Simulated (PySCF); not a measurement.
# C₆ coefficients of unlike pairs at PBE0

Calculated with PySCF 2.14 from the dipole response of each species, C₆(A,B) = (3/π) ∫ α_A(iu) α_B(iu) du, in atomic units, from isotropic polarisabilities. For ions this is the dispersion term alone; charge-induced terms of lower order in 1/R come first.

```
species                configuration                                      basis      relativity  α (bohr³)  C₆ (like pair)
    C²⁺                [He] 2s2 (1S)                aug-cc-pVQZ-DK (6s5p4d3f2g)   spin-free X2C      4.273           6.614
     Si            [Ne] 3s2 3p2 (3P)             aug-cc-pV(5+d)Z (8s7p6d4f3g2h)            none      39.87           325.8
    B³⁺                     1s2 (1S)                   def2-QZVPPD (8s4p4d2f1g)            none    0.01739        0.001796
    At⁺  [Xe] 4f14 5d10 6s2 6p4 (3P)  aug-cc-pVQZ-PP with ECP60MDF (7s7p5d3f2g)  core potential      24.06           238.2
```

Estimate C₆ for At⁺ with C²⁺.

The integral gives 39.55. The combination rule 2 C_A C_B / (C_A α_B/α_A + C_B α_A/α_B) gives 39.61 and the geometric mean 39.69.

No spin-orbit coupling is included, so At⁺, close to jj coupling, stand for model states.

The other pairs:

```tsv
pair	C₆
B³⁺, C²⁺	0.05550
B³⁺, Si	0.3001
At⁺, B³⁺	0.3674
Si, C²⁺	44.84
At⁺, Si	263.1
```
